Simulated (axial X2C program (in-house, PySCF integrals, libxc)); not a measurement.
FlO: from Re and ωe to a spectrum

A bond curve at the TPSS level, two-component in a model world with the speed of light multiplied by 1.5, was computed with an in-house relativistic program for diatomic molecules (basis Fl dyall-v2z [12s13p11d6f], O dyall-v2z [5s5p1d] (cores contracted in-house)) for the state Ω = 0 (closed shell). Its fit gives Re = 2.0833 Å, ωe = 659.7 cm⁻¹, ωexe = 2.61 cm⁻¹ and αe = 1.362e-03 cm⁻¹; the masses are 289.0000 and 15.9949 u. Two-component means X2C with spin–orbit coupling and atomic mean-field Coulomb and Gaunt terms.

(1) Find the reduced mass, Be and the force constant.

(2) Give B0, the J = 1←0 line in GHz and the most populated J at 300 K (kT = 208.5 cm⁻¹).

(3) Where do the fundamental and the first overtone lie?

(4) Estimate De from a Morse curve and compare with the computed well depth of 3.947 eV to Fl + O.

(5) Estimate the centrifugal constant by the Kratzer relation.

The state is one determinant whose occupation by symmetry is held fixed; it was picked as the lowest of a PBE0 search that is not exhaustive. De is counted from the lowest determinant-based energies of the atoms at the same level, without counterpoise correction. The 2c atoms are single determinants rather than J levels; their spin–orbit lowering is only partly caught, and De is too large by that part. This holds for TPSS. Without a current term, density functionals place determinants with orbital angular momentum somewhat too high.

Results:

(1) From the TPSS values: μ = 15.1561 u. Be = 16.8576/(μ Re²) = 0.2563 cm⁻¹. k = 5.8918×10⁻⁷ μ ωe² = 3.89 mdyn/Å.

(2) B0 = Be − αe/2 = 0.2556 cm⁻¹; 2B0 = 15.33 GHz; J(max) ≈ √(kT/2B0) − 1/2 = 19.7, so J = 20.

(3) ν(1←0) = ωe − 2ωexe = 654.5 cm⁻¹; ν(2←0) = 2ωe − 6ωexe = 1303.7 cm⁻¹.

(4) De(Morse) = ωe²/(4ωexe) = 5.168 eV against 3.947 eV computed, a ratio of 1.31. The extrapolation overshoots: the well softens faster than a Morse curve, or the lowest atomic limit lies below the one to which the curve heads.

(5) D = 4Be³/ωe² = 1.55e-07 cm⁻¹.

Cost: a run of the calculation behind this (2 atoms in its input) needed 4.8 s of wall time on one thread of Intel Xeon at 2.3 GHz. The host was shared with other jobs.
